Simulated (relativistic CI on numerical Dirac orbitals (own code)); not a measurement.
# Bh¹⁰¹⁺: computed level list

Computed by Dirac-Coulomb-Breit CI, separate exchange-only KLI orbitals for each configuration, model QED, unscaled Slater integrals (own radial code, finite nucleus).

CI space (outside the closed core 1s2): 2s2 2p2, 2s 2p3, 2p4, 2s2 2p 3s, 2s2 2p 3p, 2s2 2p 3d, 2p3 3s, 2p3 3p, 2s 2p2 3s, 2p3 3d, 2s 2p2 3p, 2s2 2p 4s, 2s 2p2 3d, 2s2 2p 4p, 2s2 2p 4d, 2s2 3s2, 2s2 2p 4f, 2s2 3s 3p, 2s2 3s 3d, 2s2 2p 5s, 2s2 3p2, 2s2 2p 5p, 2s2 2p 5d, 2s2 2p 5f, 2s2 2p 5g, 2s2 3p 3d, 2s2 3d2, 2s 2p 3s2, 2s 2p2 4s, 2s 2p2 4p, 2s 2p 3s 3p, 2s 2p2 4d, 2s 2p2 4f, 2s 2p 3s 3d, 2s 2p 3p2, 2s 2p 3p 3d. Levels of other configurations are missing.

| No. | Configuration | Term | J | E (10³ cm⁻¹) | % | Next component (%) | Landé g |
| --- | --- | --- | --- | --- | --- | --- | --- |
| 41 | 2s2 2p 3s | 1P° | 1 | 286481 | 66 | 33 3P° | 1.080 |
| 42 | 2s2 2p 4s | 3P° | 0 | 287355 | 100 |  |  |
| 43 | 2s2 2p 4s | 3P° | 1 | 287359 | 66 | 33 1P° | 1.257 |
| 44 | 2s2 2p 4p | 3D | 1 | 287837 | 74 | 22 1P | 0.594 |
| 45 | 2s2 2p 3p | 3D | 2 | 287878 | 48 | 33 1D | 1.098 |
| 46 | 2s2 2p 3p | 3P | 1 | 287892 | 49 | 28 3S | 1.407 |
| 47 | 2s2 2p 4p | 3P | 0 | 288147 | 67 | 33 1S |  |
| 48 | 2s 2p2(3P)<4P> 3s | 5P | 2 | 289281 | 83 | 8 3P | 1.674 |
| 49 | 2s 2p2(1D)<2D> 3s | 3D | 3 | 289570 | 66 | 34 5P | 1.358 |
| 50 | 2s 2p2(3P)<4P> 3s | 3P | 1 | 289719 | 61 | 22 5P | 1.499 |
| 51 | 2s 2p2(1D)<2D> 3s | 3D | 2 | 290004 | 38 | 37 3P | 1.147 |
| 52 | 2s 2p2(3P)<4P> 3p | 5P° | 1 | 290578 | 39 | 30 5D° | 1.806 |
| 53 | 2s 2p2(3P)<4P> 3p | 5D° | 2 | 290650 | 43 | 28 3D° | 1.268 |
| 54 | 2s 2p2(3P)<4P> 3p | 3D° | 3 | 290837 | 32 | 29 3F° | 1.136 |
| 55 | 2s 2p2(1D)<2D> 3s | 3D | 1 | 290842 | 50 | 43 1P | 0.739 |
| 56 | 2s 2p2(3P)<2P> 3s | 3P | 0 | 290872 | 100 |  |  |
| 57 | 2s 2p2(1D)<2D> 3s | 1D | 2 | 291019 | 42 | 37 3P | 1.145 |
| 58 | 2s 2p2(3P)<2P> 3s | 3P | 1 | 291050 | 76 | 14 5P | 1.520 |
| 59 | 2s 2p2(3P)<4P> 4s | 5P | 1 | 291587 | 38 | 33 3S | 1.933 |
| 60 | 2s 2p2(1D)<2D> 3p | 3P° | 2 | 291669 | 44 | 15 1D° | 1.371 |
| 61 | 2s 2p2(3P)<4P> 4s | 3P | 0 | 291804 | 67 | 33 1S |  |
| 62 | 2s 2p2(1D)<2D> 3p | 3F° | 2 | 292008 | 43 | 26 3D° | 0.885 |
| 63 | 2s 2p2(3P)<2P> 3p | 3D° | 1 | 292015 | 58 | 16 3P° | 0.852 |
| 64 | 2s 2p2(3P)<2P> 3p | 3P° | 0 | 292030 | 50 | 27 5D° |  |
| 65 | 2s 2p2(1S)<2S> 4p | 3P° | 1 | 292129 | 33 | 19 5D° | 1.267 |
| 66 | 2s 2p2(1S)<2S> 4p | 3P° | 0 | 292154 | 55 | 38 5D° |  |
| 67 | 2s 2p2(3P)<2P> 3p | 1P° | 1 | 292919 | 28 | 27 3D° | 1.097 |
| 68 | 2p4 | 3P | 0 | 294037 | 66 | 34 1S |  |
| 69 | 2p3(2P°) 3s | 3P° | 2 | 295311 | 49 | 22 5S° | 1.431 |
| 70 | 2p3(2P°) 3s | 1P° | 1 | 295447 | 32 | 27 3D° | 1.083 |

Energies count from the lowest computed level; ° marks odd parity. Percentages are summed over parent terms; the parents shown are those of the largest component, closed shells are left out there, and <> holds an intermediate term.

The mean weight of the leading LS term, summed over parents, in these 30 levels is 55 %, and that of the leading jj configuration (from the same eigenvectors) 99 %, so jj coupling describes them better and the LS labels are nominal.

At this charge energies of transitions that change n are usually good to better than 1 %, and those within a shell (Δn = 0) to a few per cent.

LS names give the leading component of a level, which can be under half, so a name can repeat, a term be missing and a line seem to break the LS rules.

Time and hardware: the run behind this took 3.5 s of wall time on one thread (processor not recorded).
